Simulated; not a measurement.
Isolated molecules relaxed with PBE0-D4/def2-TZVP; ΔE leaves out vibrations. CCSD(T)/CBS is the MP2 limit (def2-TZVPP, def2-QZVPP) plus CCSD(T) − MP2 in def2-TZVPP, frozen cores. Functionals use def2-TZVPP. B3LYP here is the variant with VWN-RPA as its local correlation; programs differ in this. One conformer a species, not always the lowest. Close contacts that the SMILES don't draw, and that count in the energies: S···B 2.14 Å in `BCSBO`.

`BCB(C)C` + `OBS` → `BCSBO` + `CBC`  (substitution at a C–B bond)

`BCB(C)C`:

Z-matrix (Å, degrees):
```
C
B 1 1.585
B 1 1.542 2 105.8
H 1 1.092 2 110.9 3 123.3
H 1 1.097 2 105.2 3 -115.4
C 2 1.565 1 120.5 3 71.9
C 2 1.566 1 119.2 3 -107.7
H 3 1.199 1 120.5 2 -77.9
H 3 1.199 1 121.2 2 98.8
H 6 1.092 2 115.4 1 14.1
H 6 1.094 2 112.1 1 140.2
H 6 1.100 2 107.1 1 -105.0
H 7 1.100 2 106.7 1 -81.0
H 7 1.094 2 113.3 1 34.8
H 7 1.093 2 114.5 1 161.4
```

`OBS`:

Z-matrix (Å, degrees):
```
B
S 1 1.813
O 1 1.351 2 121.4
H 1 1.193 2 120.6 3 -180.0
H 2 1.340 1 96.0 3 180.0
H 3 0.961 1 115.3 2 0.0
```

`BCSBO`:

Cartesian coordinates in Å:
```
B -0.383 1.329 -0.333
C 1.053 0.789 -0.123
S 0.304 -0.501 -1.214
B -0.481 -1.669 -0.034
O -0.636 -1.451 1.279
H -0.606 2.085 -1.229
H -1.239 1.083 0.471
H 1.396 0.353 0.812
H 1.876 1.230 -0.680
H -0.856 -2.697 -0.509
H -0.429 -0.551 1.559
```

`CBC`:

Cartesian coordinates in Å:
```
C 1.132 0.493 0.621
B 0.109 -0.554 0.086
C -1.195 -0.169 -0.673
H 1.967 0.483 -0.098
H 1.579 0.219 1.580
H 0.763 1.520 0.663
H 0.340 -1.721 0.270
H -1.461 -0.864 -1.473
H -1.229 0.858 -1.045
H -2.005 -0.264 0.070
```

| species | B3LYP energy (Eh) |
| --- | --- |
| `BCB(C)C` | -170.11684 |
| `OBS` | -500.22631 |
| `BCSBO` | -564.99613 |
| `CBC` | -105.32612 |

Q: Work out ΔE.

A: ΔE = (-564.99613) + (-105.32612) − (-170.11684) − (-500.22631) = 0.02090 Eh = +54.9 kJ/mol. CCSD(T)/CBS gives +49.6 kJ/mol.

Largest T1 diagnostic among the species: 0.014.

In def2-TZVPP, CCSD(T) changes the Hartree–Fock value by −26.0 kJ/mol (the triples alone add −6.6 kJ/mol) and MP2 changes it by −31.2 kJ/mol. From PBE to PBE0 (25 % exact exchange), in def2-TZVPP and without D4, ΔE moves by +5.4 kJ/mol.

Wall-clock times of runs on species here (6 to 15 atoms): PBE0-D4/def2-TZVPP single point (4 runs), 0.85 to 3.4 s each on 2 to 4 threads; MP2/def2-QZVPP single point (4 runs), 4.2 to 35 s each on 2 to 4 threads; PBE0-D4/def2-TZVP relaxation (4 runs), 6 s to 1.7 min each on 2 to 4 threads; PBE0-D4/def2-TZVP vibrational analysis (2 runs), 20 to 88 s each on 2 threads; CCSD(T)/def2-TZVPP single point (4 runs), 6 s to 15 min each on 2 to 4 threads. They ran on Arm Neoverse V1 or Arm Neoverse V2 (where recorded). Some hosts were shared with other jobs. The program was a development build.
